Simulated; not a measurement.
Consider the formal exchange of groups at the Si–O bond: `[SiH3]O[CH2][ZnH]` + `C[AsH]C` → `C[AsH]C[SiH3]` + `O[CH2][ZnH]`.

Gas-phase electronic energies from the program, PBE0-D4/def2-TZVP geometries. CCSD(T)/CBS is the MP2 limit (def2-TZVPP, def2-QZVPP) plus CCSD(T) − MP2 in def2-TZVPP, frozen cores. DFT in def2-TZVPP. HSE06 is defined as in plane-wave codes. For As outer-core shells are correlated without core-valence functions, which leaves a few kJ/mol of doubt a bond. Scalar relativity is left out up to krypton. One conformer a species, not always the lowest.

(1) Is it downhill or uphill in electronic energy at CCSD(T)/CBS, and by how much? (Estimate.)

(2) What do these levels give: CAM-B3LYP-D4, r2SCANh, HSE06, BHLYP, MP2/def2-SVP, CCSD/def2-TZVPP? (Estimate.)

Largest T1 diagnostic among the species: 0.014.

Answers

(1) The calculation gave: Uphill: ΔE = +22.7 kcal/mol.

(2) The calculation gave: CAM-B3LYP-D4 24.6, r2SCANh 22.8, HSE06 21.1, BHLYP 25.8, MP2/def2-SVP 23.4, CCSD/def2-TZVPP 23.9 kcal/mol.

From PBE to PBE0 (25 % exact exchange), in def2-TZVPP and without D4, ΔE moves by +1.2 kcal/mol. Leaving LDA and LC-ωPBE aside and taking each functional with its dispersion term where it has one, the values, not all of them listed here, spread over 5.3 kcal/mol, from PBE-D4 to BHLYP-D4.

Wall-clock times of runs on species here (7 to 13 atoms): LC-wPBE/def2-TZVPP single point (3 runs), 2.6 to 4.4 s each; CCSD(T)/def2-TZVPP single point (2 runs), 2.6 to 4.1 min each. They ran on 2 to 4 threads of Arm Neoverse V1 or virtual AMD Turin (where recorded). Some hosts were shared with other jobs. The program was a development build.
